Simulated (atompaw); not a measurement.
# Plane-wave convergence, PAW (atompaw) potential for Eu

```
Element                 : europium
Generator               : atompaw 4.2.0.5
Type                    : PAW
Functional              : LDA (PW92)
Relativity              : scalar-relativistic
Frozen core             : [Kr] 4d10 5s2
Valence charge          : 15
Reference configuration : 4f7 5p6 5d0 6s1.5 6p0 (charge +0.5)
Partial waves           : 6s (bound): rc 3.00 bohr; 6s channel at -0.1 Ry: rc 3.00 bohr; 5p (bound): rc 2.15 bohr; 6p (bound, empty): rc 2.40 bohr; 5d (bound, empty): rc 3.00 bohr; 5d channel at 0.25 Ry: rc 3.00 bohr; 4f (bound): rc 1.20 bohr; 4f channel at 0.85 Ry: rc 1.20 bohr
Local potential         : bessel scheme, radius 2.70 bohr
Core correction         : smooth core density matched at 2.32 bohr
Augmentation charge     : besselshape compensation charge, radius 2.60 bohr; PAW radius 3.00 bohr; waves and projectors: custom polynom vanderbiltortho
```

The pseudo-atom Hamiltonian at the reference potential is diagonalised in spherical Bessel functions j_l(qr) that vanish at 20 bohr, with q² up to the cutoff. All-electron valence levels (Ry): 6s -0.4555, 5p -1.9760, 6p -0.2407, 5d -0.3244, 4f -0.4340.

**Question.** How do the lowest levels (Ry) of each channel move with the cutoff, and are there ghosts?

**Answer.**

```json
{"cutoff (Ry)": "8", "s #1": "-4.1845", "s #2": "-0.4554", "s #3": "-0.0922", "p #1": "-1.6959", "p #2": "-0.2290", "d #1": "-0.3221", "f #1": "0.0150", "Σ f·Δε (mRy)": "4823.7"}
{"cutoff (Ry)": "15", "s #1": "-4.1928", "s #2": "-0.4555", "s #3": "-0.0923", "p #1": "-1.9753", "p #2": "-0.2406", "d #1": "-0.3242", "f #1": "0.0149", "Σ f·Δε (mRy)": "3146.8"}
{"cutoff (Ry)": "21", "s #1": "-4.1934", "s #2": "-0.4555", "s #3": "-0.0923", "p #1": "-1.9755", "p #2": "-0.2407", "d #1": "-0.3244", "f #1": "0.0149", "Σ f·Δε (mRy)": "3145.1"}
{"cutoff (Ry)": "35", "s #1": "-4.1935", "s #2": "-0.4555", "s #3": "-0.0923", "p #1": "-1.9760", "p #2": "-0.2407", "d #1": "-0.3244", "f #1": "0.0146", "Σ f·Δε (mRy)": "3140.0"}
{"cutoff (Ry)": "45", "s #1": "-4.1935", "s #2": "-0.4555", "s #3": "-0.0923", "p #1": "-1.9760", "p #2": "-0.2407", "d #1": "-0.3244", "f #1": "0.0092", "Σ f·Δε (mRy)": "3102.5"}
{"cutoff (Ry)": "60", "s #1": "-4.1935", "s #2": "-0.4555", "s #3": "-0.0923", "p #1": "-1.9760", "p #2": "-0.2407", "d #1": "-0.3244", "f #1": "-0.3194", "Σ f·Δε (mRy)": "802.1"}
{"cutoff (Ry)": "90", "s #1": "-4.1935", "s #2": "-0.4555", "s #3": "-0.0923", "p #1": "-1.9760", "p #2": "-0.2407", "d #1": "-0.3244", "f #1": "-0.4268", "Σ f·Δε (mRy)": "50.6"}
{"cutoff (Ry)": "110", "s #1": "-4.1935", "s #2": "-0.4555", "s #3": "-0.0923", "p #1": "-1.9760", "p #2": "-0.2407", "d #1": "-0.3244", "f #1": "-0.4290", "Σ f·Δε (mRy)": "35.3"}
{"cutoff (Ry)": "160", "s #1": "-4.1935", "s #2": "-0.4555", "s #3": "-0.0923", "p #1": "-1.9760", "p #2": "-0.2407", "d #1": "-0.3244", "f #1": "-0.4335", "Σ f·Δε (mRy)": "3.6"}
{"cutoff (Ry)": "200", "s #1": "-4.1935", "s #2": "-0.4555", "s #3": "-0.0923", "p #1": "-1.9760", "p #2": "-0.2407", "d #1": "-0.3244", "f #1": "-0.4338", "Σ f·Δε (mRy)": "1.7"}
{"cutoff (Ry)": "300", "s #1": "-4.1935", "s #2": "-0.4555", "s #3": "-0.0923", "p #1": "-1.9760", "p #2": "-0.2407", "d #1": "-0.3244", "f #1": "-0.4340", "Σ f·Δε (mRy)": "0.2"}
{"cutoff (Ry)": "400", "s #1": "-4.1935", "s #2": "-0.4555", "s #3": "-0.0923", "p #1": "-1.9760", "p #2": "-0.2407", "d #1": "-0.3244", "f #1": "-0.4340", "Σ f·Δε (mRy)": "0.0"}
```

Result: ghost state, extra bound levels that the all-electron valence spectrum of the same l lacks: s at -57.1 eV (a true bound ghost makes a file unfit for plane-wave use); 10 mRy is reached at 140 Ry and 1 mRy at 230 Ry.

Cost: the atompaw run behind this took 9.3 s of wall time on one thread (processor not recorded).
